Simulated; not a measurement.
Results at the PBE0-D4/def2-TZVP geometry: LUMO energy (PBE/def2-TZVPP) -0.61 eV; LUMO energy (PBE0/def2-TZVPP) 0.38 eV; LUMO energy (B3LYP/def2-TZVPP) 0.10 eV.

Each molecule was computed in one conformer, which needn't be the lowest.

(1) Which molecule gave them?
A. `CB[Si](F)(F)F`
B. `COB(C)OC`
C. `COB(F)F`
D. `COBF`

Results:

(1) D. The others give `CB[Si](F)(F)F`: -3.50, -2.53, -2.73; `COB(F)F`: -0.04, 0.76, 0.39; `COB(C)OC`: 0.17, 0.93, 0.61.

B3LYP here is the variant with VWN-RPA as its local correlation; programs differ in this.

Wall-clock times of runs on species here: PBE0-D4/def2-TZVP vibrational analysis (3 runs), 1.7 to 2.2 min each. They ran on 2 to 4 threads (processor not recorded). Development build of the program.
